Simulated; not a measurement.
Steps of a relaxation of N-methylpyrrolidone (NMP) (`CN1CCCC1=O`) with RKS PBE-D4/def2-SVP.

```sh
$ dft run in.yaml --threads 2 --pin off --events-out ev --progress --plain --max-ram 22528MiB --backend cpu
```

```yaml
crystal:
  periodic: [false, false, false]
  atoms:
    - {symbol: C, position_ang: [2.009400, 0.451200, 0.693000]}
    - {symbol: N, position_ang: [0.583800, 0.189800, 0.355800]}
    - {symbol: C, position_ang: [0.166600, -1.088300, -0.182000]}
    - {symbol: C, position_ang: [-1.236300, -0.973800, -0.245400]}
    - {symbol: C, position_ang: [-1.550800, 0.481100, -0.569100]}
    - {symbol: C, position_ang: [-0.349400, 1.188700, 0.050800]}
    - {symbol: O, position_ang: [-0.193200, 2.380100, 0.193900]}
    - {symbol: H, position_ang: [2.379600, -0.243000, 1.366100]}
    - {symbol: H, position_ang: [2.036300, 1.502100, 1.184000]}
    - {symbol: H, position_ang: [2.552700, 0.490700, -0.216400]}
    - {symbol: H, position_ang: [0.633400, -1.211700, -1.140800]}
    - {symbol: H, position_ang: [0.550900, -1.886600, 0.510100]}
    - {symbol: H, position_ang: [-1.798300, -1.202300, 0.718000]}
    - {symbol: H, position_ang: [-1.774800, -1.643500, -0.968300]}
    - {symbol: H, position_ang: [-2.479700, 0.835100, -0.093900]}
    - {symbol: H, position_ang: [-1.552900, 0.707700, -1.611500]}
basis:
  gaussian: {orbitals: def2-SVP}
hamiltonian: {xc: pbe, dispersion: d4}
relax: {f_tol: 0.03, max_steps: 200}
```

Positions (Å) and forces (eV/Å) along the path, 7 of 7 steps:

```xyz
16
step=1 energy=-8851.6173 eV
C     2.009    0.451    0.693   -3.410    3.454   -0.137
N     0.584    0.190    0.356    0.692    0.893    0.473
C     0.167   -1.088   -0.182    3.654   -0.489    1.987
C    -1.236   -0.974   -0.245   -5.951   -0.722   -0.179
C    -1.551    0.481   -0.569    0.398   -0.132    1.755
C    -0.349    1.189    0.051    0.604   -0.798   -0.043
O    -0.193    2.380    0.194    0.232    1.075    0.310
H     2.380   -0.243    1.366    0.967   -2.016    1.718
H     2.036    1.502    1.184    0.001   -1.272   -0.680
H     2.553    0.491   -0.216    1.292   -0.014   -1.396
H     0.633   -1.212   -1.141    0.591   -0.512   -1.401
H     0.551   -1.887    0.510   -0.199   -0.022   -0.437
H    -1.798   -1.202    0.718    0.859    0.065   -0.370
H    -1.775   -1.643   -0.968    0.553    0.015    0.097
H    -2.480    0.835   -0.094   -0.164    0.151   -0.172
H    -1.553    0.708   -1.611   -0.119    0.324   -1.524
16
step=2 energy=-8852.2204 eV
C     1.985    0.488    0.687   -1.337    0.978   -0.058
N     0.589    0.198    0.352    0.438    0.281   -0.003
C     0.179   -1.100   -0.176    1.680   -0.130    0.649
C    -1.290   -0.993   -0.249   -2.361   -0.060    0.013
C    -1.547    0.493   -0.546    0.042   -0.051    0.521
C    -0.329    1.201    0.057    0.128   -0.399    0.170
O    -0.167    2.399    0.236    0.079    0.125    0.030
H     2.351   -0.227    1.419    0.348   -0.488    0.387
H     2.009    1.520    1.129   -0.004   -0.414   -0.204
H     2.601    0.492   -0.223    0.431   -0.116   -0.276
H     0.644   -1.264   -1.165    0.140   -0.141   -0.420
H     0.545   -1.921    0.488   -0.079    0.076   -0.093
H    -1.779   -1.240    0.730    0.348    0.065   -0.197
H    -1.781   -1.675   -0.983    0.290    0.112    0.033
H    -2.478    0.880   -0.093   -0.063    0.093   -0.103
H    -1.557    0.725   -1.619   -0.078    0.069   -0.448
16
step=3 energy=-8852.3385 eV
C     1.971    0.506    0.679   -0.121   -0.110   -0.061
N     0.602    0.196    0.335    0.054   -0.040   -0.169
C     0.199   -1.108   -0.177    0.323    0.083   -0.031
C    -1.325   -0.991   -0.250   -0.335    0.027   -0.016
C    -1.561    0.502   -0.529    0.041   -0.063    0.121
C    -0.332    1.188    0.085    0.040    0.066   -0.142
O    -0.162    2.386    0.274   -0.029   -0.035    0.076
H     2.340   -0.192    1.458    0.067    0.012    0.005
H     1.990    1.540    1.067    0.007    0.095    0.013
H     2.652    0.448   -0.207   -0.077   -0.032    0.101
H     0.652   -1.298   -1.185   -0.035    0.022    0.047
H     0.556   -1.925    0.487   -0.052   -0.006    0.043
H    -1.765   -1.257    0.734    0.016   -0.013   -0.003
H    -1.772   -1.666   -1.005    0.035    0.001   -0.003
H    -2.496    0.915   -0.103    0.029   -0.011   -0.013
H    -1.571    0.733   -1.618    0.037    0.003    0.033
16
step=4 energy=-8852.3462 eV
C     1.967    0.508    0.679    0.099   -0.096   -0.017
N     0.609    0.198    0.313    0.014   -0.029   -0.154
C     0.205   -1.107   -0.184    0.013    0.006   -0.055
C    -1.332   -0.993   -0.256    0.095    0.060    0.035
C    -1.562    0.502   -0.519   -0.004    0.007   -0.112
C    -0.325    1.190    0.069   -0.100    0.042    0.241
O    -0.167    2.384    0.292    0.005   -0.059   -0.071
H     2.329   -0.169    1.484   -0.026    0.057   -0.027
H     1.988    1.555    1.034   -0.006    0.028    0.005
H     2.664    0.415   -0.189   -0.047   -0.005    0.065
H     0.655   -1.308   -1.191   -0.026   -0.002    0.051
H     0.549   -1.920    0.492   -0.002    0.007    0.018
H    -1.763   -1.271    0.727   -0.021   -0.017    0.003
H    -1.770   -1.664   -1.019   -0.004    0.006   -0.011
H    -2.490    0.916   -0.082    0.027    0.014    0.006
H    -1.582    0.740   -1.606   -0.017   -0.020    0.023
16
step=5 energy=-8852.3507 eV
C     1.976    0.504    0.666   -0.056    0.059    0.000
N     0.629    0.210    0.251   -0.027   -0.041    0.027
C     0.214   -1.104   -0.200    0.030    0.003   -0.020
C    -1.320   -0.989   -0.276   -0.102   -0.005    0.025
C    -1.571    0.506   -0.503    0.030    0.002    0.020
C    -0.337    1.189    0.097    0.100   -0.029   -0.225
O    -0.188    2.377    0.346   -0.005    0.106    0.087
H     2.262   -0.084    1.564    0.011    0.004    0.027
H     2.005    1.586    0.905    0.054    0.009    0.022
H     2.716    0.287   -0.137   -0.029    0.008   -0.015
H     0.658   -1.345   -1.195    0.057   -0.027   -0.022
H     0.548   -1.891    0.510    0.019   -0.034   -0.018
H    -1.755   -1.303    0.694   -0.049   -0.016    0.010
H    -1.747   -1.637   -1.063   -0.027   -0.043    0.004
H    -2.487    0.906   -0.029   -0.059   -0.023   -0.005
H    -1.625    0.766   -1.585    0.052    0.025    0.082
16
step=6 energy=-8852.3539 eV
C     1.972    0.507    0.670    0.034    0.006    0.003
N     0.622    0.204    0.271   -0.008    0.000   -0.009
C     0.211   -1.108   -0.195   -0.025    0.006    0.009
C    -1.327   -0.991   -0.267    0.034    0.015   -0.004
C    -1.567    0.504   -0.509   -0.014    0.007    0.000
C    -0.332    1.190    0.087    0.023   -0.004   -0.005
O    -0.180    2.380    0.329   -0.005   -0.001    0.010
H     2.292   -0.117    1.534   -0.019    0.027   -0.021
H     1.998    1.578    0.958    0.004   -0.034   -0.013
H     2.696    0.341   -0.161   -0.022    0.006    0.028
H     0.659   -1.336   -1.194    0.002   -0.006   -0.002
H     0.549   -1.904    0.502    0.006   -0.002   -0.003
H    -1.764   -1.291    0.708   -0.003   -0.005    0.000
H    -1.760   -1.649   -1.044   -0.009   -0.006   -0.001
H    -2.490    0.910   -0.054   -0.003   -0.005   -0.004
H    -1.601    0.759   -1.591    0.005   -0.003    0.010
16
step=7 energy=-8852.3544 eV
C     1.973    0.507    0.669    0.011    0.010    0.002
N     0.625    0.206    0.262   -0.004    0.003   -0.003
C     0.212   -1.107   -0.199   -0.009    0.007    0.006
C    -1.325   -0.991   -0.270   -0.003    0.001   -0.005
C    -1.568    0.505   -0.506    0.001    0.004    0.006
C    -0.333    1.190    0.089    0.012   -0.015    0.000
O    -0.184    2.379    0.340    0.002    0.009    0.002
H     2.278   -0.099    1.551   -0.005    0.016   -0.014
H     2.003    1.583    0.933    0.005   -0.022   -0.003
H     2.704    0.316   -0.151   -0.016    0.002    0.017
H     0.660   -1.341   -1.196    0.005   -0.003   -0.007
H     0.550   -1.901    0.502    0.003   -0.002   -0.002
H    -1.763   -1.296    0.703    0.000    0.000    0.000
H    -1.758   -1.645   -1.050   -0.004   -0.005    0.001
H    -2.491    0.907   -0.045   -0.003   -0.004   -0.003
H    -1.607    0.764   -1.587    0.005   -0.001    0.003
```

It took 21 s on 2 threads of an AMD EPYC 7R13 on a shared host, with 0.25 GiB of host memory at the peak.
